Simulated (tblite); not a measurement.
C2H9BO3Si2.
SMILES with atom numbers: `[OH:1][B:2]([OH:3])[Si@H:4]1[CH2:5][CH2:6][SiH2:7][O:8]1` (hydrogens: H9 on O1; H10 on O3; H11 on Si4; H12, H13 on C5; H14, H15 on C6; H16, H17 on Si7)

Computed with GFN2-xTB (tblite), gas phase: L-BFGS steps from a force-field or distance-geometry start until the largest atomic force falls under 0.01 eV/Å.

Step 48: E = -705.5687 eV
```
atom  x, y, z in Å  |  force x, y, z in eV/Å
O1      2.7944    1.6640    0.7657   -0.029   0.014  -0.017
B2      2.2399    0.4941    0.3447    0.009  -0.041  -0.019
O3      3.0171   -0.6066    0.4230    0.061  -0.066   0.013
Si4     0.4858    0.2356   -0.5042    0.048  -0.043   0.075
C5     -0.5422   -1.3564   -0.1779    0.011   0.059  -0.013
C6     -1.7296   -1.0111    0.7418    0.054  -0.010  -0.046
Si7    -2.0598    0.8679    0.6178   -0.017  -0.144  -0.008
O8     -0.6150    1.3544    0.0384    0.067   0.030  -0.020
H9      2.2580    2.4519    0.6926   -0.018  -0.045   0.032
H10     3.8999   -0.4813    0.7825   -0.039   0.080   0.008
H11     0.4923    0.4217   -1.9689   -0.047   0.056  -0.081
H12     0.0489   -2.1735    0.2408   -0.061   0.042  -0.030
H13    -0.9298   -1.7112   -1.1353    0.022  -0.028   0.051
H14    -2.5902   -1.6253    0.4739   -0.026   0.049   0.073
H15    -1.4750   -1.2728    1.7711   -0.016   0.031  -0.010
H16    -3.0874    1.2053   -0.3619   -0.010   0.023  -0.018
H17    -2.2144    1.5555    1.8956   -0.009  -0.006   0.011
```

Step 49: E = -705.5718 eV
```
atom  x, y, z in Å  |  force x, y, z in eV/Å
O1      2.7629    1.6687    0.7792   -0.059   0.012  -0.042
B2      2.2383    0.4882    0.3460    0.033  -0.026  -0.025
O3      3.0343   -0.5987    0.4263    0.052  -0.060   0.023
Si4     0.4928    0.2210   -0.5177    0.014  -0.033   0.087
C5     -0.5436   -1.3633   -0.1813   -0.009   0.047  -0.016
C6     -1.7272   -1.0099    0.7390    0.018   0.007  -0.031
Si7    -2.0477    0.8706    0.6182    0.000  -0.070  -0.053
O8     -0.6066    1.3467    0.0160    0.036   0.012  -0.003
H9      2.2059    2.4412    0.6898    0.013  -0.055   0.056
H10     3.9102   -0.4630    0.7988   -0.050   0.087   0.003
H11     0.4986    0.4086   -1.9818   -0.037   0.042  -0.082
H12     0.0416   -2.1841    0.2382   -0.053   0.043  -0.038
H13    -0.9402   -1.7164   -1.1349    0.041  -0.043   0.026
H14    -2.5937   -1.6159    0.4699   -0.009   0.041   0.087
H15    -1.4755   -1.2713    1.7696   -0.022   0.023  -0.032
H16    -3.0876    1.2428   -0.3422    0.051  -0.024   0.037
H17    -2.1696    1.5470    1.9066   -0.019  -0.002   0.002
```

Problem. Estimate the geometry and energy of step 50. (The exact step hangs on the optimiser's Hessian estimate; all steps are aligned on step 49, rigid shifts and turns removed.)

Solution. E = -705.5737 eV, largest force 0.118 eV/Å
```
atom  x, y, z in Å  |  force x, y, z in eV/Å
O1      2.7544    1.6652    0.7826    0.013  -0.038  -0.029
B2      2.2402    0.4828    0.3445    0.023  -0.036  -0.031
O3      3.0429   -0.5992    0.4239    0.090  -0.040   0.057
Si4     0.4954    0.2182   -0.5192   -0.021  -0.013   0.038
C5     -0.5428   -1.3630   -0.1809   -0.018   0.019  -0.015
C6     -1.7251   -1.0097    0.7388   -0.008   0.023  -0.008
Si7    -2.0470    0.8681    0.6145    0.001  -0.006  -0.060
O8     -0.6056    1.3440    0.0126    0.048   0.009   0.003
H9      2.1945    2.4325    0.6873   -0.039   0.023   0.057
H10     3.9149   -0.4554    0.8060   -0.092   0.069  -0.027
H11     0.4934    0.4162   -1.9840   -0.024   0.023  -0.051
H12     0.0396   -2.1848    0.2384   -0.030   0.023  -0.030
H13    -0.9427   -1.7163   -1.1319    0.043  -0.049  -0.011
H14    -2.5927   -1.6143    0.4730   -0.017   0.015   0.074
H15    -1.4750   -1.2663    1.7710   -0.012   0.015  -0.031
H16    -3.0874    1.2539   -0.3418    0.066  -0.046   0.047
H17    -2.1640    1.5405    1.9049   -0.025   0.008   0.017
```

The energy changes by -0.0019 eV. The first-order estimate −F·Δx gives -0.0028 eV and the mean of the old and new forces, exact on a quadratic surface, -0.0019 eV. The step makes an angle of 72° with the force vector and moves no atom by more than 0.015 Å.

The cost below is that of the whole relaxation. The run took 1.8 s wall on one thread, Arm Neoverse N1 (aarch64), shared host with 64 logical CPUs at a one-minute load of 58.
